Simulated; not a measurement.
The mendelevium ion Md63+, configuration [Kr] 4d2 (the NIST ground configuration).

Method: scalar-relativistic Kohn-Sham, BLYP, spin-polarised, spherical densities, finite nucleus; open shells are filled with parallel spins first (spin-orbit coupling, left out, can overturn this in heavy ions); Fermi nuclear charge, rms radius 5.89 fm (estimated from 0.836 A^(1/3) + 0.57 fm); computed with a radial shooting solver on a logarithmic mesh with Libxc functionals.

Energy parts (hartree):
| part | energy |
|---|---|
| total | -32285.3835 |
| kinetic | 40392.6590 |
| electron-nucleus | -77769.8840 |
| Hartree | 5497.2241 |
| exchange-correlation | -405.3825 |

Orbitals (lengths in bohr, moments of r in powers of bohr; <r^-3> diverges for s and p1/2):
| orbital | occ. | eigenvalue (hartree) | <1/r> | <r^2> | <r^-3> |
|---|---|---|---|---|---|
| 1s up | 1 | -5513.327 | 146.7 | 0.0001988 | - |
| 1s down | 1 | -5513.324 | 146.7 | 0.0001988 | - |
| 2s up | 1 | -1182.051 | 34.69 | 0.002925 | - |
| 2s down | 1 | -1181.921 | 34.69 | 0.002925 | - |
| 2p up | 3 | -973.6261 | 27.29 | 0.002766 | 71590 |
| 2p down | 3 | -973.5096 | 27.30 | 0.002766 | 71600 |
| 3s up | 1 | -405.1738 | 12.82 | 0.01838 | - |
| 3s down | 1 | -405.1026 | 12.82 | 0.01837 | - |
| 3p up | 3 | -347.8909 | 10.79 | 0.02032 | 18650 |
| 3p down | 3 | -347.8114 | 10.79 | 0.02031 | 18660 |
| 3d up | 5 | -306.6892 | 9.881 | 0.01688 | 1892 |
| 3d down | 5 | -306.5725 | 9.881 | 0.01687 | 1892 |
| 4s up | 1 | -191.6633 | 6.143 | 0.07245 | - |
| 4s down | 1 | -191.3064 | 6.144 | 0.07245 | - |
| 4p up | 3 | -170.6780 | 5.387 | 0.08217 | 6502 |
| 4p down | 3 | -170.3235 | 5.386 | 0.08220 | 6499 |
| 4d up | 2 | -154.2815 | 4.985 | 0.08161 | 656.5 |
| 4d down | 0 | -153.9263 | 4.985 | 0.08165 | 656.6 |

The highest occupied level is 4d up at -4198.2 eV. Spin moment in Bohr magnetons: 2. For comparison, the ionisation energy in NIST's Atomic Spectra Database is 4286 eV (theoretical). In exact Kohn-Sham theory the highest level is minus the ionisation energy, but local and semilocal functionals leave it too shallow, through self-interaction and a potential that decays too fast; potentials with the right tail come closer. The density falls to 0.001 e/bohr^3 at r = 0.74 bohr.

The calculation behind this took 0.21 s of wall time on one thread (processor not recorded).
